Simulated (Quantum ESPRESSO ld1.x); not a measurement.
Values are calculated unless marked as measured or tabulated.
Q: The aim is the francium ion Fr3+ in [Hg] 6p4. What will ld1.x (Quantum ESPRESSO 7.5) do with this input?

```
 &input
    zed=87.0,
    iswitch=1,
    rel=1,
    dft='PBESOL',
    config='[Hg] 6p4 7s3',
    verbosity='high',
    prefix='ld1',
    max_out_wfc=37,
    file_charge='ld1.rho',
 /
```

A: Refused. The program stops in el_config with "wrong occupancy:3": an s shell holds at most 2 electrons.

Output (excerpt):

```
     Program LD1 v.7.5 starts

 %%%%%%%%%%%%%%%%%%%%%%%%%%%%%%%%%%%%%%%%%%%%%%%%%%%%%%%%%%%%%%%%%%%%%%%%%%%%%%
     Error in routine el_config (16):
     wrong occupancy:3
 %%%%%%%%%%%%%%%%%%%%%%%%%%%%%%%%%%%%%%%%%%%%%%%%%%%%%%%%%%%%%%%%%%%%%%%%%%%%%%

     stopping ...
```

Run on one thread of a shared host, so times are rough (Intel(R) Xeon(R) Processor @ 2.60GHz): 0.49 s of CPU time, 0.51 s wall, peak memory 26 MiB.
